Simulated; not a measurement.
Cost and result up the ladder for Rh(C5H4Cl)(CO)2 (C7H4ClO2Rh) (15 atoms). The state is a singlet with charge 0. Geometry: PBE-D4/def2-SVP.

Cartesian coordinates in Å:
```
Rh 0.122 0.570 -0.629
C -1.243 -0.603 0.757
Cl -2.970 -0.502 0.800
C -0.356 0.150 1.614
C 0.958 -0.299 1.316
C 0.873 -1.360 0.325
C -0.496 -1.584 0.008
H -0.658 0.920 2.332
H 1.882 0.071 1.775
H 1.723 -1.922 -0.080
H -0.917 -2.330 -0.673
C 1.539 1.282 -1.587
O 2.439 1.720 -2.180
C -1.068 1.619 -1.592
O -1.829 2.267 -2.185
```

The program on 4 threads of Arm Neoverse V1 on a shared host. Times are rough, and most runs start from the orbitals of an earlier one. PBE0-D4/def2-TZVP serves as the yardstick here, not as an exact answer. Differences are given only for rows in sets of like size (and for xTB, whose basis is part of the method), since another set adds its own error. Binding counts from free atoms at the same level (Rh quartet, C triplet, Cl doublet, H doublet, O triplet; other spins of the atoms weren't run), without zero-point energy or a counterpoise term.

In the def2 sets Rh takes a core potential; there is no spin–orbit coupling. Correlated methods freeze 14 core orbitals; core or outer-core shells of Rh are correlated, in sets that lack core-valence functions. The rows differ in basis, and correlated rows in double-zeta sets carry the largest basis error.

Correlated methods converge slowly with the basis, most of all in double-zeta sets.

```tsv
level	functions	wall time
PBE-D4/def2-SVP	195	3.8 s
MP2/def2-SVP	195	5.5 s
PBE0-D4/def2-SVP	195	6 s
PBE-D4/def2-TZVP	380	7.5 s
PBE0-D4/def2-TZVP	380	16 s
BHLYP-D4/def2-TZVP	380	17 s
r2SCAN-D4/def2-TZVP (with forces)	380	19 s
B97M-V/def2-TZVP (with forces)	380	42 s
```

Problem. Estimate what each level gives for the binding energy per atom (eV).

Solution. 
| level | binding energy per atom (eV) | difference from PBE0-D4/def2-TZVP (eV) | remarks |
| --- | --- | --- | --- |
| PBE-D4/def2-SVP | 5.44 | – | – |
| MP2/def2-SVP | 5.16 | – | test for broken spin undecided |
| PBE0-D4/def2-SVP | 5.21 | – | – |
| PBE-D4/def2-TZVP | 5.37 | 0.23 | – |
| PBE0-D4/def2-TZVP | 5.15 | 0.00 | – |
| BHLYP-D4/def2-TZVP | 4.74 | -0.41 | – |
| r2SCAN-D4/def2-TZVP (with forces) | 5.16 | 0.01 | – |
| B97M-V/def2-TZVP (with forces) | 5.07 | -0.08 | – |
